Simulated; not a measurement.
Co2+, configuration [Ar] 3d7.

Method: Dirac Kohn-Sham, PBE, spin-unpolarised, spherical densities, finite nucleus; open shells fill j = l - 1/2 first; Fermi nuclear charge, rms radius 3.7875 fm; computed with a radial shooting solver on a logarithmic mesh with Libxc functionals.

Energy parts (eV):
| part | energy |
|---|---|
| total | -37884.614 |
| kinetic | 38454.361 |
| electron-nucleus | -90370.272 |
| Hartree | 15635.697 |
| exchange-correlation | -1604.400 |

Orbitals (lengths in bohr, moments of r in powers of bohr; r(90%) holds 90 % of the orbital's charge):
\begin{tabular}{lrrrr}
orbital & occ. & eigenvalue (eV) & r(90%) & small-component weight \\ \hline
1s1/2 & 2 & -7610.499 & 0.100 & 9.45e-03 \\
2s1/2 & 2 & -917.4320 & 0.396 & 1.75e-03 \\
2p1/2 & 2 & -798.3624 & 0.365 & 1.74e-03 \\
2p3/2 & 4 & -783.5355 & 0.370 & 1.71e-03 \\
3s1/2 & 2 & -121.4199 & 1.16 & 3.83e-04 \\
3p1/2 & 2 & -85.9223 & 1.25 & 3.40e-04 \\
3p3/2 & 4 & -84.0754 & 1.27 & 3.34e-04 \\
3d3/2 & 4 & -27.1548 & 1.76 & 2.20e-04 \\
3d5/2 & 3 & -26.9569 & 1.77 & 2.18e-04 \\
4s1/2 & 0 & -20.9270 & 3.57 & 4.97e-05 \\
4p1/2 & 0 & -14.7574 & 4.29 & 3.59e-05 \\
4p3/2 & 0 & -14.6220 & 4.32 & 3.55e-05 \\
\end{tabular}

The highest occupied level is 3d5/2 at -26.957 eV. For comparison, the ionisation energy in NIST's Atomic Spectra Database is 33.5 eV (semi-empirical). In exact Kohn-Sham theory the highest level is minus the ionisation energy, but local and semilocal functionals leave it too shallow, through self-interaction and a potential that decays too fast; potentials with the right tail come closer.

Beside tabulated values, note that spin-unpolarised runs miss the spin-polarisation part of the exchange energy of open shells.

The run behind this took 0.09 s of wall time on one thread (processor not recorded).
